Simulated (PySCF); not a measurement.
Several compounds and their computed core spectra got separated.

Method used: PySCF 2.14.0, delta-SCF UKS SCAN, pcX-2 on the ionised atom, pcseg-1 elsewhere, spin-free X2C. Geometries: PBE0-D3(BJ)/def2-SVP; isolated species, one conformer each.

Line lists (1s up to Mg, 2p3/2 beyond, nothing for Ge; areas count atoms within a level, one atom standing for each set equivalent by bonding):
1. C 1s: 290.09 (area 2), 290.27 (area 1), 290.58 (area 1), 290.59 (area 1) eV; P 2p3/2: 135.67 eV
2. C 1s: 290.12 (area 1), 290.44 (area 1), 290.60 (area 1), 290.62 (area 1) eV
3. B 1s: 198.28 eV; C 1s: 290.81 (area 1), 290.93 (area 1) eV; Cl 2p3/2: 206.49 eV

Structures:
A. `C[C@@H]1C[C@@H]1[GeH3]`
B. `B(Cl)(Cl)CC`
C. `CCP1CCC1`

Task: Match each list to its structure.

Result: 
- 1 = C: no other candidate has this set of levels. C 1s: 290.09 sp3 carbon bound to phosphorus (×2), 290.27 sp3 carbon bound to phosphorus, 290.58 methyl carbon, 290.59 four-membered-ring carbon; P 2p3/2: 135.67 phosphine phosphorus.
- 2 = A: no other candidate has this set of levels. C 1s: 290.12 sp3 carbon bound to germanium, 290.44 three-membered-ring carbon, 290.60 three-membered-ring carbon, 290.62 methyl carbon.
- 3 = B: no other candidate has this set of levels. B 1s: 198.28 three-coordinate boron; C 1s: 290.81 sp3 carbon bound to boron, 290.93 methyl carbon; Cl 2p3/2: 206.49 chlorine bonded to B (×2).

Spin–orbit and ligand-field terms were added within each 2p shell after the spin-free SCF.

Timing: 3 timed runs behind this (inputs of 10 to 17 atoms) took 33 to 66 s of wall time each, on one thread of Arm Neoverse V2 (where recorded). Some hosts were shared with other jobs, which can slow a run.
